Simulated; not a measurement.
Results of a calculation; reference values are marked as such.
Species: Os3+. Configuration: [Xe] 4f14 5d5. Code: a radial shooting solver on a logarithmic mesh with Libxc functionals. Model: scalar-relativistic Kohn-Sham, BP86, spin-unpolarised, spherical densities, finite nucleus; Fermi nuclear charge, rms radius 5.4126 fm.

Unscreened Slater integrals over Kohn-Sham orbitals (cm^-1). Empty in this configuration: 6s.

integral    value
F0(5d,5d)  123440
F2(5d,5d)   64574
F4(5d,5d)   42824
F0(5d,5p)  140830
F2(5d,5p)   69473
G1(5d,5p)   82956
G3(5d,5p)   51343
F0(5d,4f)  159000
F2(5d,4f)   37180
F4(5d,4f)   17400
G1(5d,4f)   13102
G3(5d,4f)   11919
G5(5d,4f)  9422.7
F0(5d,5s)  146500
G2(5d,5s)   53523
F0(5d,6s)   93247
G2(5d,6s)   24313
F0(5p,5p)  170320
F2(5p,5p)   91932
F0(5p,4f)  209010
F2(5p,4f)   65955
G2(5p,4f)   27133
G4(5p,4f)   22392
F0(5p,5s)  181750
G1(5p,5s)  121280
F0(5p,6s)   98843
G1(5p,6s)  8681.2
F0(4f,4f)  362710
F2(4f,4f)  177520
F4(4f,4f)  112470
F6(4f,4f)   81229
F0(4f,5s)  234880
G3(4f,5s)   34715
F0(4f,6s)  105790
G3(4f,6s)  3644.7
F0(5s,5s)  196610
F0(5s,6s)  100640
G0(5s,6s)  4890.8
F0(6s,6s)   80934

Derived for the open shells (J is the average intra-shell exchange parameter used in DFT+U). 5d: Racah B = F2/49 - 5 F4/441 = 832.3 cm^-1, C = 35 F4/441 = 3399 cm^-1, C/B = 4.08, F4/F2 = 0.663, J = (F2 + F4)/14 = 7671 cm^-1.

The calculation behind this took 0.15 s (wall time) on one thread (processor not recorded).
